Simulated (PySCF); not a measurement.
Substituent effects on heavy-element NMR

GIAO PBE0/pcSseg-1 with x2c-TZVPall-2c (s decontracted) on the heavy atoms, X2C, PBE0-D3(BJ)/def2-SVP geometries, gas phase, PySCF. M is the heaviest atom of each compound, L the lightest kind of atom bonded to it; the spin change is spin–orbit less spin-free X2C; one conformer each, equivalent atoms averaged; a dash stands where the basis or a missing run makes a value unusable.

Known, with spin–orbit coupling:
| compound | M | σ(M), ppm | δ(M), ppm (reference) | L | σ(L), ppm | spin change at L, ppm | size of Vzz(M), au | ρ(M) less the first compound's, bohr⁻³ |
| --- | --- | --- | --- | --- | --- | --- | --- | --- |
| SnEtH3 | Sn | 3738 | -392 (SnMe4) | H | 26.79 | -0.13 | 0.20 | – |
| Sn(eta1-allyl)H3 | Sn | 3735 | -388 (SnMe4) | H | 26.49 | -0.31 | 0.33 | +0.2 |

**Question.** Fill in the table for: Sn(vinyl)H3; SnH3(NHMe); Sn(OMe)H3; Sn(OEt)H3; Sn(SMe)H3.

**Answer.** 
```
   compound   M  σ(M), ppm  δ(M), ppm (reference)  L  σ(L), ppm  spin change at L, ppm  size of Vzz(M), au  ρ(M) less the first compound's, bohr⁻³
Sn(vinyl)H3  Sn       3802           -456 (SnMe4)  H      26.39                  -0.24                0.17                                    -0.4
 SnH3(NHMe)  Sn       3643           -296 (SnMe4)  H      25.39                  -0.90                1.11                                    -1.1
  Sn(OMe)H3  Sn       3570           -223 (SnMe4)  H      24.46                  -1.52                2.43                                    -0.9
  Sn(OEt)H3  Sn       3582           -235 (SnMe4)  H      24.41                  -1.51                2.42                                    -0.9
  Sn(SMe)H3  Sn       3649           -303 (SnMe4)  H      25.62                  -0.62                1.85                                    +0.1
```

Run times: 14 timed runs behind this (inputs of 9 to 12 atoms) took 20 to 95 s of wall time each (median 43 s), on one thread of various Arm Neoverse and Intel Xeon processors. The hosts were shared with other jobs.
